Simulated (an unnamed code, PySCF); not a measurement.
C₂H₅FO₂Si, SMILES C[Si@H](F)C(=O)O. Atoms are numbered in the order given.

```xyz
11

C     -1.8555    -0.5365     0.8885
Si    -0.6283     0.5453     0.0167
F     -0.9939     0.6701    -1.5633
C      1.0988    -0.2529     0.2427
O      1.4831    -0.5238     1.3548
O      1.8252    -0.4779    -0.8536
H     -2.8501    -0.0687     0.9337
H     -1.9484    -1.5065     0.3768
H     -1.5033    -0.7201     1.9154
H     -0.5437     1.9213     0.5748
H      2.6652    -0.8748    -0.5604
```
Charge 0, spin multiplicity 1.

Geometry: PBE0-D3(BJ)/def2-SVP. The structure was generated by enumeration; whether it is a known compound was not checked. One conformer was computed; it need not be the lowest.

Two levels are set side by side: PBE-D3(BJ)/def2-SVP (unnamed code) and PBE0-D3(BJ)/def2-SVP (unnamed code). Each level has its own optimised geometry; the coordinates shown are those of the second. Frequencies come from the Hessian of PySCF at each geometry. Differences are taken from unrounded values.

| quantity | PBE0-D3(BJ) | PBE-D3(BJ) | PBE-D3(BJ) minus PBE0-D3(BJ) |
|---|---|---|---|
| mean bond length (Å) | 1.370 | 1.382 | 0.012 |
| bond C1–Si2 (Å) | 1.854 | 1.866 | 0.013 |
| bond Si2–F3 (Å) | 1.627 | 1.643 | 0.016 |
| bond Si2–C4 (Å) | 1.916 | 1.925 | 0.009 |
| bond C4–O5 (Å) | 1.207 | 1.221 | 0.014 |
| bond C4–O6 (Å) | 1.334 | 1.352 | 0.017 |
| bond C1–H7 (Å) | 1.100 | 1.108 | 0.008 |
| bond C1–H8 (Å) | 1.101 | 1.108 | 0.008 |
| bond C1–H9 (Å) | 1.101 | 1.109 | 0.008 |
| bond Si2–H10 (Å) | 1.487 | 1.499 | 0.012 |
| bond O6–H11 (Å) | 0.974 | 0.988 | 0.014 |
| highest harmonic wavenumber (cm⁻¹) | 3733 | 3532 | -201 |
| mean harmonic wavenumber (cm⁻¹) | 1192 | 1148 | -44 |
| zero-point energy (kcal/mol) | 46.03 | 44.31 | -1.72 |

GGA bonds tend to be longer and softer than those of functionals with exact exchange. Differences between two approximate levels are no errors against the true value.
